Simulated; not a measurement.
CH3AlBrFSi: where a starting geometry ends

The starting geometry of this gas-phase singlet was optimised with GFN2-xTB; its bonds are those of `C=[SiH][Al]([F])[Br]`.

```xyz
8

C     1.3198    1.1322   -1.3155
Al   -1.3627   -0.6958    0.3180
Br   -1.5410   -2.8819   -0.2746
F    -2.8155   -0.0717    0.8192
Si    0.5932    0.6792    0.2235
H     2.1882    1.7635   -1.3983
H     0.9340    0.7663   -2.2531
H     1.1542    1.1842    1.4959
```

Q: Predict what becomes of its bonds when it is optimised with PBE0-D3(BJ)/def2-SVP.

A: It keeps its bonds, and is `C=[SiH][Al]([F])[Br]`.

The energy falls by 0.18 eV over 19 steps:

| step | E − E(last) (eV) |
| --- | --- |
| 1 | 0.175 |
| 3 | 0.111 |
| 5 | 0.093 |
| 7 | 0.067 |
| 9 | 0.038 |
| 11 | 0.011 |
| 13 | 0.002 |
| 15 | 0.000 |
| 17 | 0.000 |
| 19 | 0.000 |

Final geometry (Å):

```yaml
atoms:
  - { symbol: C, position_ang: [1.3989, 0.8309, -1.2089] }
  - { symbol: Al, position_ang: [-1.3787, -0.6327, 0.3748] }
  - { symbol: Br, position_ang: [-1.6750, -2.1430, -1.2575] }
  - { symbol: F, position_ang: [-2.4263, -0.6618, 1.6647] }
  - { symbol: Si, position_ang: [0.4086, 0.9385, 0.1972] }
  - { symbol: H, position_ang: [2.2474, 1.4937, -1.4074] }
  - { symbol: H, position_ang: [1.2060, 0.0726, -1.9747] }
  - { symbol: H, position_ang: [0.6894, 1.9777, 1.2271] }
```

No frequencies were run, so the end isn't proven a minimum. Run with an electronic-structure code, 40 s on 2 threads of Intel(R) Xeon(R) 6975P-C (Granite Rapids), with other jobs on the host.
